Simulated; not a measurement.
Q: Neutral plutonium, 94 electrons, occupied as [Rn] 5f6 7s2. All-electron calculation, scalar-relativistic Kohn-Sham, PBEsol, spin-unpolarised, spherical densities, finite nucleus; Fermi nuclear charge, rms radius 5.8948 fm. Program: a radial shooting solver on a logarithmic mesh with Libxc functionals. Some entries of the table are withheld. Estimate them.

orbital,occ.,eigenvalue (Ry),<r^2> (bohr^2)
1s,2,-8976.804,0.0002465
2s,2,-1692.485,0.003671
2p,6,(1),0.003317
3s,2,-430.2326,0.02351
3p,6,-348.5010,0.02540
3d,10,(2),0.02119
4s,2,-110.8831,(3)
4p,6,-84.18979,0.1267
4d,10,-58.04366,0.1379
4f,14,-30.61944,0.1354
5s,2,-24.74485,0.4569
5p,6,-16.38767,0.5831
5d,10,-7.78812,0.8079
6s,2,-3.59815,2.245
6p,6,-1.64852,3.569
7s,2,-0.28498,(4)
5f,6,-0.14807,2.723

A: 
(1) 2p eigenvalue (Ry): -1396.673
(2) 3d eigenvalue (Ry): -279.6232
(3) 4s <r^2> (bohr^2): 0.1080
(4) 7s <r^2> (bohr^2): 19.15

Timing: the run behind this took 3.4 s of wall time on one thread (processor not recorded).
